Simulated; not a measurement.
Reactions of `C[N](C)[Mg][SH]`.

Calculated with an electronic-structure code (gas phase, PBE0-D4/def2-TZVP geometries, no zero-point term in ΔE). CCSD(T)/CBS is the MP2 limit (def2-TZVPP, def2-QZVPP) plus CCSD(T) − MP2 in def2-TZVPP, frozen cores. This one scheme is used for every species. Open shells (•) are unrestricted, without spin–orbit coupling. For Mg outer-core shells are correlated without core-valence functions, which leaves a few kJ/mol of doubt a bond. One conformer a species, not always the lowest.

```
                                          reaction  MP2/CBS(def2) (kJ/mol)  CCSD/CBS(def2) (kJ/mol)  CCSD(T)/def2-SVP (kJ/mol)
`C[N](C)[Mg][SH]` + CH₄ → `[CH3][Mg][N](C)C` + H₂S                     155                      153                        162
  `C[N](C)[Mg][SH]` + H₂O → `[OH][Mg][SH]` + `CNC`                     -72                      -75                        -74
  `C[N](C)[Mg][SH]` + HCl → `[SH][Mg][Cl]` + `CNC`                    -151                     -156                       -149
`C[N](C)[Mg][SH]` + NH₃ → `C[N](C)[Mg][NH2]` + H₂S                      80                       79                         77
      `C[N](C)[Mg][SH]` → `C[N](C)[Mg]`• + `[SH]`•                     385                      367                        339
     `C[N](C)[Mg][SH]` + H₂ → `C[N](C)[MgH]` + H₂S                     129                      115                        110
```

Task: Give the CCSD(T)/CBS values in the same order. (Best estimate.)

Result: Computed: 151, -71, -152, 80, 374, 118 kJ/mol.

Largest T1 diagnostic: 0.012, for `C[N](C)[Mg]`•.

Wall-clock times of runs on species here (2 to 14 atoms): CCSD(T)/def2-SVP single point (15 runs), 0.1 to 14 s each; CCSD(T)/def2-TZVPP single point (15 runs), 0.1 s to 7.4 min each; PBE0-D4/def2-TZVP relaxation (15 runs), 0.15 to 23 s each; PBE0-D4/def2-TZVP vibrational analysis (15 runs), 0.15 s to 3.7 min each. They ran on 2 to 4 threads of various AMD EPYC, Arm Neoverse and Intel Xeon processors (where recorded). Some hosts were shared with other jobs. The program was a development build.
